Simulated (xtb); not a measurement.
CH5N2 (SMILES NC=[NH2+]), charge +1, singlet, geometry from GFN2-xTB, atoms displaced at random by about 0.06 Å a coordinate; GFN2-xTB run with xtb.

A correct input:

The xtb input:
```
$ xtb mol.xyz --gfn 2 --chrg 1 --uhf 0 --opt --json

# file mol.xyz
8

N      1.23129697     0.10034417     0.11973746
C     -0.00570217    -0.45786909     0.16084521
N     -1.17308198     0.04458669    -0.13068753
H      1.24801774     0.99535791    -0.31718823
H      1.88381708    -0.21989387     0.30861329
H      0.00933435    -1.38462482     0.61550623
H     -1.10483655     1.11005827    -0.48608644
H     -2.04144347    -0.44485529    -0.15038035
```

It converges to -10.09767 Eh.

Edit:
```diff
-$ xtb mol.xyz --gfn 2 --chrg 1 --uhf 0 --opt --json
+$ xtb mol.xyz --gfn 2 --chrg 1 --uhf 0 --opt --cycles 2 --json
```

What does the program do after this edit?

--cycles 2 stops the optimiser early. The run doesn't converge: `*** FAILED TO CONVERGE GEOMETRY OPTIMIZATION IN 2 ITERATIONS ***`.

Edit:
```diff
-$ xtb mol.xyz --gfn 2 --chrg 1 --uhf 0 --opt --json
+$ xtb mol.xyz --gfn 2 --chrg 1 --uhf 0 --opt --optimise --json
```

What happens when this is run?

An option is misspelt. The program ignores the option; the run is otherwise unchanged.

Edit:
```diff
-$ xtb mol.xyz --gfn 2 --chrg 1 --uhf 0 --opt --json
+$ xtb mol.xyz --gfn 3 --chrg 1 --uhf 0 --opt --json
```

Predict the outcome of the edited job.

--gfn 3 names no method. The program accepts it and gives the same energy as the correct input, -10.09767 Eh, so here the slip does no harm.
